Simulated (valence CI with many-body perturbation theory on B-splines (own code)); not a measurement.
# Ra VI: calculated level list

Method: relativistic CI+MBPT: five valence electrons over a frozen Dirac-Fock core [Xe] 4f14 5d10, a basis of 9 s, 9 p, 8 d, 6 f, 3 g, 1 h functions for each j, with the one-electron correlation potential Σ1, the two-electron term Σ2, the three-electron term Σ3, Breit, model QED; selected CI, second order for the rest, scaled by the run's own slope (own B-spline code, finite nucleus).

Against measured spectra of neutral and singly charged lanthanides and actinides this method errs by a few hundred cm⁻¹ within a configuration and by up to about 5,000 between configurations. No measured spectrum was set against this ion. As an estimate, levels hold to about 250 cm⁻¹ or 0.2 % of their energy and the worst to 1 %, as in measured heavy ions of charge 2 to 7; those with d or f electrons hold less well. Among the levels kept, up to 1000 cm⁻¹ of a level comes from second order outside the variational space, and about a tenth of that is noise between levels of different J, which matters for small intervals.

Levels 1 to 37 of 37, with energies above the lowest level, (6s^2 6p1/2^2 6p3/2) J=3/2. "Leading %" is the weight of the configuration and term that name the level; weights of strongly mixed levels are sums over their largest components and can fall short, so below about 35 % the name and the second component can differ from the true leading terms, or belong to a minority configuration. In the jj column 3d3/2^4 stands for four electrons in 3d with j = 3/2.

| No. | Configuration | Term | J | E (cm⁻¹) | Leading % | Leading jj | Second component |
| --- | --- | --- | --- | --- | --- | --- | --- |
| 1 | 6s²6p³ | ²P° | 3/2 | 0.0 | 40 | 6s^2 6p1/2^2 6p3/2 (95 %) | 35 % 6s²6p³ ⁴S° |
| 2 | 6s²6p³ | ⁴S° | 3/2 | 47209 | 49 | 6s^2 6p1/2 6p3/2^2 (95 %) | 47 % 6s²6p³ ²D° |
| 3 | 6s²6p³ | ²D° | 5/2 | 55106 | 96 | 6s^2 6p1/2 6p3/2^2 (96 %) |  |
| 4 | 6s²6p³ | ²P° | 1/2 | 66829 | 97 | 6s^2 6p1/2 6p3/2^2 (97 %) |  |
| 5 | 6s²6p³ | ²P° | 3/2 | 115390 | 55 | 6s^2 6p3/2^3 (95 %) | 26 % 6s²6p³ ²D° |
| 6 | 5f6s²6p² | ⁴G° | 5/2 | 150700 | 39 | 5f5/2 6s^2 6p1/2^2 (94 %) | 23 % 5f6s²6p² ²F° |
| 7 | 5f6s²6p² | ²F° | 7/2 | 156680 | 25 | 5f7/2 6s^2 6p1/2^2 (93 %) | 20 % 5f6s²6p² ⁴D° |
| 8 | 6s²6p²6d | ⁴F | 3/2 | 160610 | 36 | 6s^2 6p1/2^2 6d3/2 (89 %) | 22 % 6s²6p²6d ²D |
| 9 | 6s6p⁴ | ⁴P | 5/2 | 163610 | 51 | 6s 6p1/2^2 6p3/2^2 (62 %) | 13 % 6s²6p²6d ⁴P |
| 10 | 6s²6p²6d | ⁴F | 5/2 | 179190 | 22 | 6s^2 6p1/2^2 6d5/2 (61 %) | 21 % 6s6p⁴ ⁴P |
| 11 | 6s6p⁴ | ⁴P | 1/2 | 187750 | 39 | 6s 6p1/2^2 6p3/2^2 (70 %) | 36 % 6s6p⁴ ²S |
| 12 | 6s6p⁴ | ⁴P | 3/2 | 188820 | 28 | 6s 6p1/2^2 6p3/2^2 (62 %) | 24 % 6s6p⁴ ²D |
| 13 | 5f6s²6p² | ²G° | 7/2 | 195080 | 50 | 5f5/2 6s^2 6p1/2 6p3/2 (93 %) | 44 % 5f6s²6p² ⁴G° |
| 14 | 5f6s²6p² | ⁴G° | 5/2 | 196460 | 41 | 5f5/2 6s^2 6p1/2 6p3/2 (93 %) | 34 % 5f6s²6p² ²D° |
| 15 | 6s²6p²7s | ⁴P | 1/2 | 199330 | 46 | 6s^2 6p1/2^2 7s (87 %) | 21 % 6s²6p²7s ²S |
| 16 | 5f6s²6p² | ⁴G° | 9/2 | 200090 | 69 | 5f7/2 6s^2 6p1/2 6p3/2 (78 %) | 18 % 5f6s²6p² ⁴F° |
| 17 | 5f6s²6p² | ⁴F° | 3/2 | 200480 | 68 | 5f5/2 6s^2 6p1/2 6p3/2 (97 %) | 14 % 5f6s²6p² ²D° |
| 18 | 5f6s²6p² | ⁴D° | 7/2 | 201020 | 50 | 5f7/2 6s^2 6p1/2 6p3/2 (76 %) | 26 % 5f6s²6p² ²G° |
| 19 | 5f6s²6p² | ²G° | 9/2 | 202560 | 51 | 5f7/2 6s^2 6p1/2 6p3/2 (50 %) | 31 % 5f6s²6p² ⁴F° |
| 20 | 5f6s²6p² | ²D° | 5/2 | 203880 | 34 | 5f7/2 6s^2 6p1/2 6p3/2 (90 %) | 32 % 5f6s²6p² ⁴D° |
| 21 | 5f6s²6p² | ⁴G° | 11/2 | 208130 | 50 | 5f7/2 6s^2 6p1/2 6p3/2 (94 %) | 47 % 5f6s²6p² ²H° |
| 22 | 5f6s²6p² | ²F° | 5/2 | 208550 | 42 | 5f5/2 6s^2 6p1/2 6p3/2 (90 %) | 24 % 5f6s²6p² ⁴D° |
| 23 | 5f6s²6p² | ²F° | 7/2 | 208740 | 54 | 5f7/2 6s^2 6p1/2 6p3/2 (81 %) | 33 % 5f6s²6p² ⁴F° |
| 24 | 6s²6p²6d | ²F | 5/2 | 210110 | 46 | 6s^2 6p1/2 6p3/2 6d3/2 (92 %) | 43 % 6s²6p²6d ⁴F |
| 25 | 6s²6p²6d | ⁴F | 3/2 | 210510 | 28 | 6s^2 6p1/2 6p3/2 6d3/2 (86 %) | 27 % 6s²6p²6d ⁴D |
| 26 | 6s²6p²6d | ⁴D | 1/2 | 211240 | 71 | 6s^2 6p1/2 6p3/2 6d3/2 (92 %) | 16 % 6s²6p²6d ²P |
| 27 | 5f6s²6p² | ⁴D° | 3/2 | 211610 | 47 | 5f5/2 6s^2 6p1/2 6p3/2 (80 %) | 27 % 5f6s²6p² ²D° |
| 28 | 6s6p⁴ | ⁴P | 3/2 | 213030 | 33 | 6s^2 6p1/2 6p3/2 6d5/2 (53 %) | 25 % 6s²6p²6d ²P |
| 29 | 5f6s²6p² | ⁴D° | 1/2 | 213630 | 57 | 5f5/2 6s^2 6p1/2 6p3/2 (90 %) | 40 % 5f6s²6p² ²P° |
| 30 | 5f6s²6p² | ²G° | 9/2 | 215370 | 51 | 5f7/2 6s^2 6p1/2 6p3/2 (63 %) | 40 % 5f6s²6p² ²H° |
| 31 | 6s²6p²6d | ⁴F | 7/2 | 215580 | 65 | 6s^2 6p1/2 6p3/2 6d3/2 (51 %) | 21 % 6s²6p²6d ²G |
| 32 | 5f6s²6p² | ²F° | 7/2 | 216140 | 44 | 5f5/2 6s^2 6p1/2 6p3/2 (63 %) | 42 % 5f6s²6p² ²G° |
| 33 | 6s²6p²6d | ⁴D | 7/2 | 217580 | 45 | 6s^2 6p1/2 6p3/2 6d5/2 (66 %) | 40 % 6s²6p²6d ²F |
| 34 | 5f6s²6p² | ²D° | 3/2 | 218810 | 65 | 5f7/2 6s^2 6p1/2 6p3/2 (80 %) | 25 % 5f6s²6p² ²P° |
| 35 | 6s²6p²6d | ²D | 5/2 | 219500 | 21 | 6s^2 6p1/2 6p3/2 6d5/2 (72 %) | 19 % 6s6p⁴ ²D |
| 36 | 5f6s²6p² | ²F° | 5/2 | 219750 | 60 | 5f7/2 6s^2 6p1/2 6p3/2 (92 %) | 24 % 5f6s²6p² ²D° |
| 37 | 6s²6p²6d | ²G | 9/2 | 223620 | 50 | 6s^2 6p1/2 6p3/2 6d5/2 (94 %) | 46 % 6s²6p²6d ⁴F |

The ionisation energy to 6s²6p² ³P0 of the next ion comes out as 64.965 eV (NIST: 64 ± 2 eV (theoretical)). All 37 levels together are meant to be complete up to 224230 cm⁻¹.

Time and hardware: the run behind this took 7.6 min of wall time on one thread of Intel Xeon Platinum 8259CL (Skylake/Cascade Lake). The host was shared, so the time is rough.
